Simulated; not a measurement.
## One elementary step

Start structure (C₃H₁₀Cl₃Si₂, doublet), relaxed at PBE0-D4/def2-TZVP:

```xyz
18
angstrom
H 0.8109 -0.4470 0.6343
Si -0.1747 -0.2545 -0.5100
C 0.7099 0.7375 -1.8225
C -1.6625 0.6546 0.1566
C -0.6317 -1.9609 -1.1221
Si 1.6979 0.3476 2.5492
Cl 1.5312 2.2593 1.8088
Cl 3.2030 0.3669 3.9552
Cl -0.0475 -0.1240 3.5222
H 1.5973 0.2126 -2.1839
H 0.0534 0.9173 -2.6788
H 1.0258 1.7066 -1.4300
H -2.3945 0.8223 -0.6388
H -1.3784 1.6264 0.5661
H -2.1495 0.0844 0.9507
H 0.2486 -2.5052 -1.4721
H -1.1009 -2.5494 -0.3302
H -1.3383 -1.8945 -1.9545
```

The step: SiCl₃ ([Cl][Si]([Cl])[Cl]) + C₃H₁₀Si (C[SiH](C)C) → C₃H₉Si ([CH3][Si]([CH3])[CH3]) + SiHCl₃ ([Cl][SiH]([Cl])[Cl]); bonds formed: H1–Si6; bonds broken: H1–Si2. Program: an electronic-structure code. Basis: def2-TZVPP and def2-QZVPP. Cores are frozen in the correlated methods; orbitals are unrestricted. Extrapolation: Hartree–Fock as exp(−7.88 √X), correlation as X^−2.97. Energies below are by CCSD(T) at an estimated basis limit (MP2 extrapolated from triple and quadruple zeta, plus CCSD(T) − MP2 in triple zeta).

(1) What are the electronic barrier and the energy of the step, from the start structure to the end structure? (An estimate is asked for; the value comes from the calculation.)

No T1 diagnostic of these runs exceeds 0.012. ⟨S²⟩ of the unrestricted Hartree–Fock references: 0.75 to 0.77 (a pure state has 0.75).

## Answers

(1) Computed: Barrier 9.20 kcal/mol; step energy 2.33 kcal/mol (uphill); reverse barrier, their difference, 6.87 kcal/mol. Barrier and step energy count from the start structure, the reverse barrier from the end structure.

The saddle point: One imaginary mode of 562i cm⁻¹.
| pair | start (Å) | saddle (Å) | end (Å) |
| --- | --- | --- | --- |
| H1–Si6 | 2.26 | 1.61 | 1.48 |
| H1–Si2 | 1.52 | 2.00 | 2.78 |

Zero-point energy (harmonic, PBE0-D4): ZPE is 77.77 kcal/mol at the start and 75.53 kcal/mol at the saddle, so the barrier goes from 9.20 to 6.95 kcal/mol.

Radical steps of this kind take place in plasma deposition and etching.

Labels in which every atom is bracketed show which atoms are joined, not bond orders.

For scale, one of the runs: CCSD(T)/def2-TZVPP, 443 basis functions, launched by `dft run in.yaml --threads 11 --pin off --events-out ev --progress --plain --max-ram 174080MiB --backend cuda --devices 0, --max-vram 75GiB`. Time: 61 s of wall clock on 11 CPU threads of an AMD EPYC 7R13 and one NVIDIA H100; the host was shared. Peak host memory: 1.2 GiB.
